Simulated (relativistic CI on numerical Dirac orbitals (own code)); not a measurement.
## One change at a time: Ds LXXII

Base calculation: Dirac-Coulomb-Breit CI, KLI orbitals optimised for each configuration, model QED, unscaled Slater integrals.

Configuration list (outside the closed core [Ar] 3d10): 4s2 4p6 4d3, 4s2 4p6 4d2 4f, 4s2 4p5 4d4, 4s 4p6 4d4, 4s 4p6 4d3 4f, 4s2 4p6 4d 4f 5s, 4s2 4p6 4d2 5s, 4s2 4p6 4d2 5p, 4s2 4p6 4d2 5d, 4s2 4p5 4d3 5s, 4s2 4p6 4d 4f2, 4s2 4p6 4f3, 4s 4p6 4d 4f3, 4s2 4p6 4f2 5s, 4s2 4p6 4f2 5p, 4s2 4p6 4d 5s2, 4s2 4p6 4f 5s2, 4s 4p6 4d 4f 5s2, 4s2 4p6 5s2 5p. Double excitations out of closed p, d and f shells are left out; levels of such configurations are missing from the list, as are those of other unlisted configurations, and high levels can miss mixing partners. These lack a partner that the ground configuration has and come out too high: 4s2 4p6 4d2 5d, 4s2 4p5 4d3 5s.

Variants: (1) P86 correlation estimate; (2) Breit term removed. Shifts of the energy above 4s2 4p6 4d3 2D_3/2, in eV, for the lowest level and the first level of each name with at least 55 % of one term (blank where a level changes its place among those of its configuration and J or its character, or is not in the variant):

```
                 Level     Base    Δ(1)    Δ(2)
    4s2 4p6 4d3 2D_3/2    0.000   0.000   0.000
    4s2 4p6 4d3 4F_5/2  139.947   0.000  +2.303
    4s2 4p6 4d3 4F_7/2  285.822   0.000  +4.668
   4s2 4p6 4d3 2H_11/2  296.623   0.000  +5.398
    4s2 4p6 4d3 2F_7/2  302.131   0.000  +4.872
4s2 4p6 4d2 4f 4I°_9/2  488.063  +2.229  +4.144
  4s2 4p5 4d4 2K°_15/2  593.588  +0.234  +7.458
```

At this charge energies of transitions that change n are usually good to better than 1 %, and those within a shell (Δn = 0) to a few per cent.

Ionisation energy from the two ground configurations alone: base 5396.55 eV; P86 correlation estimate 5398.73 eV; Breit term removed 5403.01 eV. The NIST ASD value (theoretical) is 5400 eV.

LS names give the leading component of a level, which can be under half, so a name can repeat, a term be missing and a line seem to break the LS rules.

Timing: 3 timed runs behind this needed 1.3 to 1.6 s of wall time each, on one thread of Intel Xeon Platinum 8488C (Sapphire Rapids). The hosts were shared with other jobs.
